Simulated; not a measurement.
Total energies of NbCpOF2 (C5H5F2NbO) from the program at PBE0-D4/def2-TZVP, gas phase (1 Eh = 27.2114 eV = 2625.5 kJ/mol). The reference geometry is relaxed at PBE0-D4/def2-SVP.

```xyz
14

Nb    1.030    0.699   -0.608
C     0.006   -1.410    0.414
C    -0.811   -0.995   -0.660
C    -1.339    0.287   -0.349
C    -0.841    0.665    0.924
C     0.003   -0.379    1.385
H     0.588   -2.330    0.460
H    -0.980   -1.544   -1.586
H    -1.999    0.884   -0.977
H    -1.049    1.603    1.437
H     0.568   -0.376    2.316
O     0.789    2.355   -0.880
F     1.433   -0.038   -2.290
F     2.603    0.579    0.414
```

```tsv
state	geometry	energy (Eh)
charge 0 singlet	reference	-525.34487
charge 1 doublet	reference	-524.99332
charge 1 doublet	relaxed at PBE0-D4/def2-SVP	-525.00677
free Nb atom (sextet)	–	-56.81952
free C atom (triplet)	–	-37.80537
free H atom (doublet)	–	-0.50104
free O atom (triplet)	–	-75.01860
free F atom (doublet)	–	-99.67617
```

In the def2 sets Nb takes a core potential; there is no spin–orbit coupling.

(1) Work out the vertical ionisation energy to the doublet.

(2) How much does the charge 1 doublet relax, and what is the adiabatic ionisation energy?

(3) What is the binding energy per atom against free atoms?

(1) E(charge 1 doublet) − E(charge 0 singlet) = -524.99332 − (-525.34487) = 0.35155 Eh = 9.57 eV. For comparison, −ε of the highest occupied level is 7.72 eV at this level, 1.85 eV less.

(2) Relaxation: -524.99332 − (-525.00677) = 0.01345 Eh = 0.37 eV. Adiabatic ionisation energy: 0.33810 Eh = 9.20 eV, without zero-point energy. 

(3) Atoms: 1 × (-56.81952) + 5 × (-37.80537) + 5 × (-0.50104) + 1 × (-75.01860) + 2 × (-99.67617) = -522.72251 Eh. Binding: -522.72251 − (-525.34487) = 2.62236 Eh = 71.36 eV, or 5.10 eV for each of 14 atoms (no zero-point energy, no counterpoise term).

Timing: 3 timed runs behind this (PBE0-D4/def2-TZVP single point; inputs of 14 atoms) took 2.9 to 14 s of wall time each, on one NVIDIA H100 GPU, with 2 threads of AMD EPYC 7R13. Launch command: `dft run in.yaml --threads 2 --pin off --events-out ev --progress --plain --max-ram 32768MiB --backend cuda --devices 0, --max-vram 18GiB`. The hosts and some GPUs were shared, and the program was a development build.
